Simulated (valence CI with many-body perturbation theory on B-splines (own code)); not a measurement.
The numbers below are computed, except where a source is named.
Energy levels of Cn LXII

Method: configuration interaction combined with many-body perturbation theory (CI+MBPT): five valence electrons over a frozen Dirac-Fock core [Kr] 4d10, a basis of 7 s, 7 p, 7 d, 7 f, 4 g, 2 h functions for each j, with the one-electron correlation potential Σ1 (screened to all orders), the two-electron term Σ2, the three-electron term Σ3, Breit, model QED; selected single and double excitations, second order for the rest, scaled by the run's own slope (own B-spline code, finite nucleus).

No measured spectrum was set against this ion. As an estimate, large intervals hold to a few tenths of a per cent, small ones and those within an open d or f shell to about a per cent. Among the levels kept, up to 970 cm⁻¹ of a level comes from second order outside the variational space, and about a tenth of that is noise between levels of different J, which matters for small intervals. Only levels of the ground parity were solved; by the run's estimate the other parity begins above the list, which can be wrong where configurations are misplaced. The start configuration was taken from a lighter ion of the sequence.

Levels 136 to 180 of 192, with energies above the lowest level, (4f5/2^5) J=5/2. "Leading %" is the weight of the configuration and term that name the level; weights of strongly mixed levels are sums over their largest components and can fall short. In the jj column 3d3/2^4 stands for four electrons in 3d with j = 3/2.

| No. | Configuration | Term | J | E (eV) | Leading % | Second component | g | Leading jj |
| --- | --- | --- | --- | --- | --- | --- | --- | --- |
| 136 | 4f5 | 4F° | 3/2 | 158.64 | 45 | 16 % 4f5 4D° | 0.954 | 4f5/2^2 4f7/2^3 (97 %) |
| 137 | 4f5 | 2I° | 11/2 | 159.34 | 49 | 42 % 4f5 4G° | 1.062 | 4f5/2^2 4f7/2^3 (98 %) |
| 138 | 4f5 | 4G° | 5/2 | 161.17 | 26 | 26 % 4f5 4F° | 0.999 | 4f5/2^2 4f7/2^3 (94 %) |
| 139 | 4f5 | 2K° | 13/2 | 161.46 | 52 | 33 % 4f5 2I° | 0.999 | 4f5/2^2 4f7/2^3 (94 %) |
| 140 | 4f5 | 2P° | 1/2 | 163.04 | 50 | 43 % 4f5 4D° | 0.408 | 4f5/2^2 4f7/2^3 (83 %) |
| 141 | 4f5 | 2G° | 7/2 | 163.45 | 48 | 22 % 4f5 2F° | 1.035 | 4f5/2^2 4f7/2^3 (86 %) |
| 142 | 4f5 | 2K° | 15/2 | 165.15 | 73 | 15 % 4f5 2L° | 1.054 | 4f5/2^2 4f7/2^3 (92 %) |
| 143 | 4f5 | 2H° | 9/2 | 165.39 | 44 | 37 % 4f5 2G° | 1.030 | 4f5/2^2 4f7/2^3 (89 %) |
| 144 | 4f5 | 2F° | 5/2 | 166.00 | 74 | 12 % 4f5 2D° | 0.929 | 4f5/2^2 4f7/2^3 (79 %) |
| 145 | 4f5 | 4G° | 7/2 | 166.20 | 47 | 27 % 4f5 2F° | 1.032 | 4f5/2^2 4f7/2^3 (96 %) |
| 146 | 4f5 | 2D° | 3/2 | 169.01 | 48 | 20 % 4f5 4D° | 1.100 | 4f5/2^2 4f7/2^3 (71 %) |
| 147 | 4f5 | 6H° | 15/2 | 169.28 | 28 | 26 % 4f5 2L° | 1.100 | 4f5/2 4f7/2^4 (92 %) |
| 148 | 4f5 | 4I° | 13/2 | 169.83 | 41 | 20 % 4f5 6H° | 1.091 | 4f5/2 4f7/2^4 (96 %) |
| 149 | 4f5 | 4K° | 17/2 | 173.11 | 46 | 23 % 4f5 2L° | 1.098 | 4f5/2 4f7/2^4 (100 %) |
| 150 | 4f5 | 4G° | 7/2 | 174.01 | 30 | 25 % 4f5 4F° | 1.019 | 4f5/2 4f7/2^4 (96 %) |
| 151 | 4f5 | 2G° | 9/2 | 174.03 | 42 | 21 % 4f5 2H° | 1.081 | 4f5/2^2 4f7/2^3 (64 %) |
| 152 | 4f5 | 4G° | 11/2 | 174.42 | 34 | 24 % 4f5 2H° | 1.176 | 4f5/2 4f7/2^4 (83 %) |
| 153 | 4f5 | 2M° | 19/2 | 174.53 | 42 | 38 % 4f5 4L° | 1.073 | 4f5/2 4f7/2^4 (99 %) |
| 154 | 4f5 | 2N° | 21/2 | 174.55 | 51 | 32 % 4f5 4M° | 1.052 | 4f5/2 4f7/2^4 (99 %) |
| 155 | 4f5 | 2H° | 9/2 | 175.57 | 26 | 19 % 4f5 2G° | 1.061 | 4f5/2 4f7/2^4 (69 %) |
| 156 | 4f5 | 2P° | 3/2 | 175.92 | 59 | 26 % 4f5 2D° | 1.157 | 4f5/2^2 4f7/2^3 (86 %) |
| 157 | 4f5 | 2H° | 11/2 | 176.10 | 62 | 16 % 4f5 4G° | 1.094 | 4f5/2^2 4f7/2^3 (76 %) |
| 158 | 4f5 | 4D° | 1/2 | 177.78 | 52 | 25 % 4f5 2P° | 0.550 | 4f5/2 4f7/2^4 (89 %) |
| 159 | 4f5 | 4D° | 5/2 | 178.43 | 36 | 24 % 4f5 4F° | 1.239 | 4f5/2 4f7/2^4 (95 %) |
| 160 | 4f5 | 2I° | 13/2 | 179.31 | 42 | 28 % 4f5 4H° | 1.078 | 4f5/2 4f7/2^4 (98 %) |
| 161 | 4f5 | 4G° | 11/2 | 180.22 | 32 | 27 % 4f5 2I° | 1.073 | 4f5/2 4f7/2^4 (91 %) |
| 162 | 4f5 | 2H° | 9/2 | 181.68 | 26 | 16 % 4f5 4G° | 1.023 | 4f5/2 4f7/2^4 (91 %) |
| 163 | 4f5 | 2K° | 15/2 | 181.93 | 51 | 27 % 4f5 2L° | 1.040 | 4f5/2 4f7/2^4 (95 %) |
| 164 | 4f5 | 2F° | 7/2 | 182.13 | 50 | 20 % 4f5 2G° | 1.096 | 4f5/2 4f7/2^4 (88 %) |
| 165 | 4f5 | 2D° | 3/2 | 183.11 | 26 | 20 % 4f5 4F° | 1.240 | 4f5/2 4f7/2^4 (89 %) |
| 166 | 4f5 | 2F° | 5/2 | 183.35 | 48 | 28 % 4f5 2D° | 0.956 | 4f5/2 4f7/2^4 (96 %) |
| 167 | 4f5 | 2H° | 9/2 | 183.86 | 39 | 31 % 4f5 2G° | 0.997 | 4f5/2 4f7/2^4 (93 %) |
| 168 | 4f5 | 2P° | 3/2 | 184.94 | 37 | 36 % 4f5 2D° | 1.083 | 4f5/2 4f7/2^4 (91 %) |
| 169 | 4f5 | 4G° | 5/2 | 185.60 | 23 | 23 % 4f5 2F° | 1.123 | 4f5/2 4f7/2^4 (92 %) |
| 170 | 4f5 | 2H° | 11/2 | 187.10 | 52 | 18 % 4f5 2I° | 1.055 | 4f5/2 4f7/2^4 (97 %) |
| 171 | 4f5 | 2I° | 13/2 | 187.81 | 31 | 22 % 4f5 4I° | 1.062 | 4f5/2 4f7/2^4 (97 %) |
| 172 | 4f5 | 2F° | 7/2 | 188.38 | 44 | 19 % 4f5 4F° | 1.128 | 4f5/2 4f7/2^4 (53 %) |
| 173 | 4f5 | 2D° | 5/2 | 188.42 | 57 | 33 % 4f5 2F° | 1.069 | 4f5/2^2 4f7/2^3 (83 %) |
| 174 | 4f5 | 2F° | 7/2 | 189.96 | 45 | 20 % 4f5 2G° | 1.103 | 4f5/2 4f7/2^4 (58 %) |
| 175 | 4f5 | 4D° | 7/2 | 193.48 | 27 | 24 % 4f5 2G° | 1.108 | 4f5/2 4f7/2^4 (92 %) |
| 176 | 4f5 | 2H° | 11/2 | 193.56 | 54 | 22 % 4f5 2I° | 1.052 | 4f5/2 4f7/2^4 (94 %) |
| 177 | 4f5 | 2L° | 17/2 | 193.71 | 55 | 23 % 4f5 2M° | 1.044 | 4f5/2 4f7/2^4 (97 %) |
| 178 | 4f5 | 2I° | 13/2 | 195.09 | 47 | 28 % 4f5 2K° | 1.049 | 4f5/2 4f7/2^4 (98 %) |
| 179 | 4f5 | 4F° | 9/2 | 195.84 | 27 | 27 % 4f5 4G° | 1.138 | 4f5/2 4f7/2^4 (97 %) |
| 180 | 4f5 | 2K° | 15/2 | 196.74 | 50 | 20 % 4f5 2L° | 1.057 | 4f5/2 4f7/2^4 (96 %) |

Where two levels of one J and parity lie close, their mixing, g and order are uncertain.

Time and hardware: the calculation behind this took 4.9 min of wall time on one thread of Intel Xeon at 2.3 GHz. The host was shared with other jobs.
